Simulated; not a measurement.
Ideal-gas functions of CH5FInN (`N[CH](F)[InH2]`) at 500 K and 1 bar, from a frequency run at PBE0-D4/def2-TZVP.

Molar mass 164.87 g/mol, point group C1 (symmetry number 1), electronic degeneracy 1, moments of inertia 59.727, 243.786, 283.553 u Å². Harmonic wavenumbers (cm⁻¹, unscaled): 92, 133, 190, 320, 439, 479, 522, 565, 600, 754, 855, 1084, 1216, 1300, 1387, 1673, 1798, 1820, 3094, 3520, 3621.

Use S(trans) = R[1.5 ln M + 2.5 ln T − 1.1517]; rotational temperatures θ = 24.2544 K / I; S(rot) = R[ln(√π/σ · √(T³/θAθBθC)) + 1.5]; for each mode x = 1.438777 ν̃/T, S = R[x/(eˣ − 1) − ln(1 − e⁻ˣ)] and H = RT x/(eˣ − 1); 1 cm⁻¹ = 0.0119627 kJ/mol; R = 8.31446 J/(mol·K).

Q: By hand: the entropy, in J/(mol·K).

A: Translation 183.3. Rotation: θ = 0.4061, 0.0995, 0.0855 K, giving 118.3. Vibration, mode by mode: 19.39, 16.35, 13.44, 9.29, 6.90, 6.27, 5.67, 5.13, 4.74, 3.33, 2.65, 1.57, 1.16, 0.96, 0.78, 0.40, 0.29, 0.28, 0.01, 0.00, 0.00, in all 98.6. Electronic 0.0. Sum 400.2 J/(mol·K).

Q: By hand: H − E and G − E in kJ/mol, counted from the electronic energy.

A: Zero-point energy ½ × 25462 × 0.0119627 = 152.3; thermal vibration 26.0; translation, rotation and pV give 4 RT = 16.6. H − E = 194.9 kJ/mol, and G − E = 194.9 − 500 × 400.2/1000 = -5.2 kJ/mol.

Vibration gives 25 % of the entropy, 35.7 J/(mol·K) of it from the modes under 150 cm⁻¹: soft modes count most, and the harmonic formula is weakest for them. The sum counts one conformer and one mirror image; others add a mixing term.

Wall times of runs on this molecule (9 atoms): PBE0-D4/def2-TZVP relaxation, 32 s; PBE0-D4/def2-TZVP vibrational analysis, 1.7 min. They ran on 4 threads of Arm Neoverse V1. The hosts were shared, and the program was a development build.
